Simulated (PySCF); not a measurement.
Predicted microwave data (PBE0-D3(BJ)/def2-SVP geometry optimisation, gas phase (PySCF 2.14.0)) for one isomer of C8H12O3:

* Rotational constants: A = 1527, B = 873.7, C = 644.3 MHz
* Dipole components: |μa| = 0.87 D, |μb| = 1.32 D, |μc| = 0.98 D
* Inertial defect: -125.02 u·Å²
* κ: -0.48

Question: Which structure is it? (One computed conformer of each.)
A. `[CH3:1][C@@:2]1([O:3][CH:4]=[O:5])[CH2:6][C@@H:7]2[CH2:8][CH2:9][C@H:10]1[O:11]2` with C1–C2–O3–C4 -69°, C2–O3–C4–O5 -3°
B. `[CH2:1]=[C:2]1[C@@H:3]([C:4](=[O:5])[O:6][CH3:7])[CH2:8][C@@H:9]1[O:10][CH3:11]` with C2–C3–C4–O5 85°, C3–C4–O6–C7 176°, C8–C9–O10–C11 79°, C1–C2–C3–C4 92°, C2–C3–C8–C9 -16°, C3–C8–C9–O10 135°, C1–C2–C9–C8 154°
C. `[CH3:1][O:2][C:3]1=[CH:4][O:5][CH:6]=[C:7]([CH:8]([CH3:9])[CH3:10])[O:11]1` with C1–O2–C3–C4 -127°, C6–C7–C8–C9 -116°

Answer: C. It is COC1=COC=C(C(C)C)O1, an asymmetric top, point group C1. The candidates at the same level (rigid rotor, commonest isotopes):

```tsv
SMILES	A (MHz)	B (MHz)	C (MHz)	μa (D)	μb (D)	μc (D)	Δ (u·Å²)	point group	rotor
C[C@@]1(OC=O)C[C@@H]2CC[C@H]1O2	1977	1024	898.5	0.75	0.18	2.26	-186.96	C1	asymmetric top
COC1=COC=C(C(C)C)O1	1527	873.7	644.3	0.87	1.32	0.98	-125.02	C1	asymmetric top
C=C1[C@@H](C(=O)OC)C[C@@H]1OC	2405	613.0	541.2	0.73	0.15	0.33	-100.80	C1	near-prolate asymmetric top
```

`C[C@@]1(OC=O)C[C@@H]2CC[C@H]1O2` has C 39 % too high; `C=C1[C@@H](C(=O)OC)C[C@@H]1OC` has A 58 % too high. No structure here is proved a minimum.

Run times: 3 timed runs behind this (PBE0-D3(BJ)/def2-SVP geometry optimisation; inputs of 23 atoms) took 2.4 to 4.9 min of wall time each, on 1 to 2 threads of Intel Xeon Platinum 8488C or Intel Xeon at 2.7 GHz (where recorded). Some hosts were shared with other jobs.
